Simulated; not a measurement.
# Relaxing a trial structure of CH3F3OSW

The starting geometry of this gas-phase singlet was optimised with GFN2-xTB.

```tsv
atom	x (Å)	y (Å)	z (Å)
C	0.5075	-1.8223	0.3573
F	-1.4062	0.5848	-1.6158
F	-1.3739	2.6325	-0.2877
F	-0.1297	1.5928	1.5364
O	0.1305	-0.4947	0.1014
S	1.5968	1.9689	-1.2798
W	-0.2020	1.2099	-0.3074
H	1.5181	-1.9913	-0.0349
H	0.4961	-2.0037	1.4394
H	-0.1975	-2.5042	-0.1353
```

Problem. Where would you expect an optimisation with PBE0-D4/def2-SVP to take it?

Solution. It keeps its bonds.

The energy falls by 0.20 eV over 31 steps:

```csv
step,E − E(last) (eV)
1,0.205
4,0.022
8,0.015
11,0.010
14,0.008
18,0.008
21,0.007
24,0.002
28,0.000
31,0.000
```

Final geometry (Å):

```csv
atom,x (Å),y (Å),z (Å)
C,0.4578,-1.7858,0.3082
F,-1.1740,0.1970,-1.3738
F,-1.5809,2.3877,-0.2958
F,0.1366,1.9114,1.5110
O,0.5684,-0.3960,0.3269
S,1.3666,2.0943,-1.4044
W,-0.1287,1.2229,-0.1992
H,1.4238,-2.2201,0.0076
H,0.1890,-2.1559,1.3095
H,-0.3188,-2.0827,-0.4165
```

No frequencies were run, so the end isn't proven a minimum. Atoms past krypton carry core potentials, without spin–orbit terms. Run with an electronic-structure code, 2.8 min on 2 threads of Arm Neoverse V1, with other jobs on the host.
